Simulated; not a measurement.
All-electron atom: Re2+ in [Xe] 4f14 5d5. All-electron calculation, non-relativistic Kohn-Sham, Wu-Cohen GGA, spin-polarised, spherical densities, point nucleus; open shells are filled with parallel spins first (spin-orbit coupling, left out, can overturn this in heavy ions); relativity is left out, which matters for an element this heavy. Program: a radial shooting solver on a logarithmic mesh with Libxc functionals.

Unscreened Slater integrals over Kohn-Sham orbitals (eV). They are taken over the spin-up orbitals. Empty in this configuration: 6s.

F0(5d,5d): 14.200
F2(5d,5d): 7.3676
F4(5d,5d): 4.8580
F0(5d,5p): 16.199
F2(5d,5p): 8.0284
G1(5d,5p): 9.7462
G3(5d,5p): 6.0057
F0(5d,4f): 18.438
F2(5d,4f): 4.0821
F4(5d,4f): 1.8746
G1(5d,4f): 1.4049
G3(5d,4f): 1.2754
G5(5d,4f): 1.0068
F0(5d,5s): 16.673
G2(5d,5s): 6.8857
F0(5d,6s): 9.9512
G2(5d,6s): 2.1568
F0(5p,5p): 19.494
F2(5p,5p): 10.520
F0(5p,4f): 24.140
F2(5p,4f): 7.1874
G2(5p,4f): 2.7842
G4(5p,4f): 2.3232
F0(5p,5s): 20.391
G1(5p,5s): 14.065
F0(5p,6s): 10.462
G1(5p,6s): 0.77675
F0(4f,4f): 44.253
F2(4f,4f): 21.638
F4(4f,4f): 13.704
F6(4f,4f): 9.8964
F0(4f,5s): 26.112
G3(4f,5s): 3.1447
F0(4f,6s): 11.145
G3(4f,6s): 0.31829
F0(5s,5s): 21.449
F0(5s,6s): 10.577
G0(5s,6s): 0.49188
F0(6s,6s): 8.4519

Derived for the open shells (J is the average intra-shell exchange parameter used in DFT+U). 5d: Racah B = F2/49 - 5 F4/441 = 0.09528 eV, C = 35 F4/441 = 0.3856 eV, C/B = 4.05, F4/F2 = 0.659, J = (F2 + F4)/14 = 0.8733 eV.

Time and hardware: the calculation behind this needed 0.26 s of wall time on one thread (processor not recorded).
